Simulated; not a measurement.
Calculated with a radial shooting solver on a logarithmic mesh with Libxc functionals: non-relativistic Kohn-Sham, LB94 model potential, spin-unpolarised, spherical densities, point nucleus. Response by self-consistent Sternheimer equations with the Hartree and adiabatic LDA kernel. For heavy and open-shell atoms this level of theory can miss by tens of per cent. Rank Ag, Fr, Be3+, O, Lr+, Ir2+, Hg2+, Cu, Zn2+ (NIST ground configurations) by static dipole polarisability, largest first.

Answer. Fr 260.6, Lr+ 80.56, Ag 35.78, Cu 28.52, Ir2+ 8.761, Hg2+ 6.956, O 5.033, Zn2+ 2.484, Be3+ 0.01930 bohr^3.

Run times: 9 timed runs behind this needed 0.11 to 2.1 s of wall time each (median 1.2 s), on one thread (processor not recorded).
